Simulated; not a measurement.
Geometry optimisation, DFT PBE-D3(BJ), scalar-relativistic, plane waves, PAW.

Input:

```yaml
crystal:
  lattice:
    - [7.1, 0.0, 0.0]
    - [-3.55, 6.14878, 0.0]
    - [0.0, 0.0, 15.15]
  atoms:
    - { symbol: Mo, position: [0.0, 0.0, 0.169967] }
    - { symbol: Te, position: [0.3333333, 0.1666667, 0.2739274] }
    - { symbol: Te, position: [0.3333333, 0.1666667, 0.0660066] }
    - { symbol: Mo, position: [0.0, 0.5, 0.169967] }
    - { symbol: Te, position: [0.3333333, 0.6666667, 0.2739274] }
    - { symbol: Te, position: [0.3333333, 0.6666667, 0.0660066] }
    - { symbol: Mo, position: [0.5, 0.0, 0.169967] }
    - { symbol: Te, position: [0.8333333, 0.1666667, 0.2739274] }
    - { symbol: Te, position: [0.8333333, 0.1666667, 0.0660066] }
    - { symbol: Mo, position: [0.5, 0.5, 0.169967] }
    - { symbol: Te, position: [0.8333333, 0.6666667, 0.2739274] }
    - { symbol: Te, position: [0.8333333, 0.6666667, 0.0660066] }
    - { symbol: Cu, position: [0.0883374, 0.1538188, 0.4178218], spin: 1.0 }
magnetization:
  spin_polarized: true
basis:
  ecutwfc: 420.0
kpoints:
  mp_grid: { grid: [2, 2, 1] }
hamiltonian:
  xc: pbe
  dispersion: d3bj
scf:
  occupations: { method: gaussian, width: 0.02 }
  lower_state_search: "off"
relax:
  f_tol: 0.03
  max_steps: 60
  adjacent_minimum: "off"
```

Launched with:

```bash
$ dft run input.yaml --threads 4 --pin off --max-ram 10240MiB --backend cpu --events-out ev --progress --plain --runs-dir out
```

Where does it end, and by what steps?

It converged. The force dipped under the threshold on the way, but the program's further checks kept it going. Limits of this set-up: coarse k mesh, slab without dipole correction, a typed lattice constant that wasn't relaxed here. After 18 steps the energy has fallen by 3.769 eV; Cu13 moved furthest, 1.07 Å. Joined: Te5–Cu13 (3.83 → 2.61 Å).

```json
{"step": "0", "energy less start (eV)": "0.0000", "largest force component (eV/Å)": "4.398", "accepted": "yes"}
{"step": "1", "energy less start (eV)": "-3.4442", "largest force component (eV/Å)": "0.869", "accepted": "yes"}
{"step": "2", "energy less start (eV)": "-3.5813", "largest force component (eV/Å)": "0.154", "accepted": "yes"}
{"step": "3", "energy less start (eV)": "-3.5838", "largest force component (eV/Å)": "0.174", "accepted": "yes"}
{"step": "4", "energy less start (eV)": "-3.6194", "largest force component (eV/Å)": "0.140", "accepted": "yes"}
{"step": "5", "energy less start (eV)": "-3.6584", "largest force component (eV/Å)": "0.173", "accepted": "yes"}
{"step": "6", "energy less start (eV)": "-3.7042", "largest force component (eV/Å)": "0.179", "accepted": "yes"}
{"step": "7", "energy less start (eV)": "-3.7441", "largest force component (eV/Å)": "0.105", "accepted": "yes"}
{"step": "8", "energy less start (eV)": "-3.7589", "largest force component (eV/Å)": "0.151", "accepted": "yes"}
{"step": "9", "energy less start (eV)": "-3.7672", "largest force component (eV/Å)": "0.037", "accepted": "yes"}
{"step": "10", "energy less start (eV)": "-3.7666", "largest force component (eV/Å)": "0.093", "accepted": "no"}
{"step": "11", "energy less start (eV)": "-3.7675", "largest force component (eV/Å)": "0.008", "accepted": "yes"}
{"step": "12", "energy less start (eV)": "-3.7676", "largest force component (eV/Å)": "0.049", "accepted": "yes"}
{"step": "13", "energy less start (eV)": "-3.7676", "largest force component (eV/Å)": "0.012", "accepted": "yes"}
{"step": "14", "energy less start (eV)": "-3.7682", "largest force component (eV/Å)": "0.046", "accepted": "yes"}
{"step": "15", "energy less start (eV)": "-3.7647", "largest force component (eV/Å)": "0.151", "accepted": "no"}
{"step": "16", "energy less start (eV)": "-3.7681", "largest force component (eV/Å)": "0.050", "accepted": "no"}
{"step": "17", "energy less start (eV)": "-3.7687", "largest force component (eV/Å)": "0.010", "accepted": "yes"}
{"step": "18", "energy less start (eV)": "-3.7688", "largest force component (eV/Å)": "0.005", "accepted": "yes"}
```

```xyz
13
Lattice="7.1000 0.0000 0.0000 -3.5500 6.1488 0.0000 0.0000 0.0000 15.1500" Properties=species:S:1:pos:R:3
Mo -0.005 -0.079 2.609
Te 1.787 0.932 4.406
Te 1.775 0.936 0.800
Mo -1.770 2.977 2.609
Te 0.002 4.023 4.407
Te 0.000 4.011 0.799
Mo 3.580 -0.072 2.551
Te 5.333 0.941 4.428
Te 5.347 0.949 0.784
Mo 1.771 2.984 2.608
Te 3.550 4.011 4.406
Te 3.552 4.012 0.811
Cu 0.009 1.967 6.011
```

Whether the end is a true minimum wasn't checked by a vibrational analysis.

Time of the run: 3.2 min on 4 threads of Intel(R) Xeon(R) Platinum 8488C (Sapphire Rapids), with other jobs on the host, peak memory 2 GiB.
